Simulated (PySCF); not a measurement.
# Rf⁷⁴⁺ (rutherfordium, charge +74) across methods

[Ar] 3d10 4s2, closed-shell 1S. All numbers are calculated (PySCF 2.14, the non-relativistic Hamiltonian (point nucleus), in an uncontracted even-tempered set (17 s from 14 bohr⁻², ratio 2.5; 11 p from 19 bohr⁻², ratio 2.5; 7 d from 33 bohr⁻², ratio 2.5; 4 f from 81 bohr⁻², ratio 2.7; 4 g from 120 bohr⁻², ratio 2.7)).

| method | E (hartree) | mean ε 3p (eV) | mean ε 3d (eV) | mean ε 4s (eV) | Σ⟨r²⟩ (bohr²) | ⟨S²⟩ |
| --- | --- | --- | --- | --- | --- | --- |
| UHF | -29119.45852 | -10554.3 | -9993.3 | -5605.4 | 0.5462 | 0.000 |
| M06-2X | -29122.16 | -10485.7 | -9942.3 | -5588.9 | 0.5461 | 0.000 |
| M06 | -29119.85 | -10464.0 | -9918.0 | -5591.9 | 0.5460 | 0.000 |
| PBE | -29119.54 | -10423.2 | -9885.9 | -5578.2 | 0.5460 | 0.000 |
| LDA | -29106.99 | -10420.5 | -9884.6 | -5578.6 | 0.5463 | 0.000 |
| PBE0 | -29119.96 | -10456.5 | -9913.4 | -5585.3 | 0.5461 | 0.000 |

(1) Estimate the same row for r2SCAN.

A non-relativistic calculation at this Z misses sizeable relativistic shifts. Spin-orbit coupling, which splits the p, d and f shells strongly at this Z, is absent.

## Answers

(1) E (hartree) = -29120.44; mean ε 3p (eV) = -10441.5; mean ε 3d (eV) = -9897.0; mean ε 4s (eV) = -5576.4; Σ⟨r²⟩ (bohr²) = 0.5462; ⟨S²⟩ = 0.000.
